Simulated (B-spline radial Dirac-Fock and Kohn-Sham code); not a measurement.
# X-ray scattering factor of Yb⁺

System: Yb⁺, configuration 1s2 2s2 2p6 3s2 3p6 3d10 4s2 4p6 4d10 4f13 5s2 5p6 6s1 6p1 (an excited configuration).

Method: configuration-average Dirac-Fock orbitals. Computed with a radial atomic solver. f₀ is the Fourier transform of the spherical electron density, S the Waller-Hartree incoherent function, and s = sin θ/λ. The electron scattering factor follows from the Mott-Bethe formula f_e = 0.023934 Å⁻¹·(Z − f₀)/s².

```
s (Å⁻¹)      f₀       S  f_e (Å)
      0  69.000   0.000        –
   0.08  66.393   2.996   13.489
    0.1  65.252   4.032   11.365
   0.12  64.051   5.049    9.888
   0.15  62.193   6.563    8.305
   0.18  60.286   8.074    7.175
   0.22  57.669  10.052    6.098
   0.28  53.641  12.863    4.994
   0.34  49.679  15.483    4.207
   0.42  44.797  18.712    3.420
   0.52  39.531  22.277    2.697
   0.65  33.908  26.210    2.045
    0.8  28.708  30.136    1.544
   0.99  23.701  34.486    1.131
   1.22  19.595  39.063    0.811
   1.51  16.453  43.953    0.562
   1.87  13.884  48.578    0.384
   2.32  11.138  52.542    0.262
   2.86   8.365  55.817    0.180
   3.54   6.177  58.762    0.122
   4.38   4.913  61.335    0.081
   5.42   4.026  63.515    0.054
   6.71   3.061  65.252    0.036
```

f₀ starts at the number of electrons, 69, and has fallen to half at s ≈ 0.64 Å⁻¹. The sum of ⟨r²⟩ over the electrons is 66.39 bohr². For an ion f_e diverges as s goes to zero, because of the net charge.
